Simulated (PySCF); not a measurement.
PySCF 2.14 output of an unrestricted PBE calculation on a single atom or ion in cc-pVDZ-X2C, with the spin-free X2C one-electron Hamiltonian (Gaussian nucleus):

```
SCF conv_tol = 1e-09
number electrons alpha = 52  beta = 46
    J. P. Perdew, K. Burke, and M. Ernzerhof.,  Phys. Rev. Lett. 77, 3865 (1996)
    J. P. Perdew, K. Burke, and M. Ernzerhof.,  Phys. Rev. Lett. 78, 1396 (1997)
    J. P. Perdew, K. Burke, and M. Ernzerhof.,  Phys. Rev. Lett. 77, 3865 (1996)
    J. P. Perdew, K. Burke, and M. Ernzerhof.,  Phys. Rev. Lett. 78, 1396 (1997)
cycle= 1 E= -33829.0632679191  delta_E= -0.0192  |g|= 0.155  |ddm|= 0.365
cycle= 2 E= -33829.0575310709  delta_E= 0.00574  |g|= 0.246  |ddm|= 0.225
cycle= 3 E= -33829.0666009477  delta_E= -0.00907  |g|= 0.00626  |ddm|= 0.139
cycle= 4 E= -33829.0666073234  delta_E= -6.38e-06  |g|= 0.000557  |ddm|= 0.00559
cycle= 5 E= -33829.0666073863  delta_E= -6.29e-08  |g|= 7.95e-05  |ddm|= 0.000608
cycle= 6 E= -33829.0666073901  delta_E= -3.77e-09  |g|= 2.63e-05  |ddm|= 0.000352
cycle= 7 E= -33829.0666073902  delta_E= -1.82e-10  |g|= 2.11e-06  |ddm|= 4.13e-05
converged SCF energy = -33829.0666073902  <S^2> = 12.00055  2S+1 = 7.0001572
```

The run itself started from symmetry-adapted Hartree-Fock orbitals and held the occupation by maximum overlap, on a logarithmic radial grid, so the iterations belong to that start.

Which element, charge and spin multiplicity is this?

Es+ (einsteinium, charge +1), multiplicity 7; the state was [Rn] 5f10 6d1 7s1, one real determinant (an excited configuration).

⟨L²⟩ = 39.96 against 72 for a pure L term, so this real determinant mixes terms. Spin-orbit coupling, absent here, splits the open shell strongly.
